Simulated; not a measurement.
Input:

Input:
```yaml
crystal:
  periodic: [false, false, false]
  atoms:
    - {symbol: Mo, position_ang: [-0.00000000, -0.00000000, -0.27163816]}
    - {symbol: O, position_ang: [0.00000000, 0.00000000, 1.42610032]}
basis:
  gaussian:
    orbitals: def2-TZVPD
hamiltonian:
  xc: {name: B2GP-PLYP}
magnetization: {spin_polarized: true, initial_magnetization: 4}
correlation: {electrons: outside_noble_gas}
```

Task: Which total energy does the run end on?

Result: -143.11064 Eh (B2GP-PLYP/def2-TZVPD). The basis has 80 functions.

The spin state was set by rule; other spins were not relaxed.

The determinant is spin-contaminated: <S^2> is 6.12 against 6.00 for a pure state.
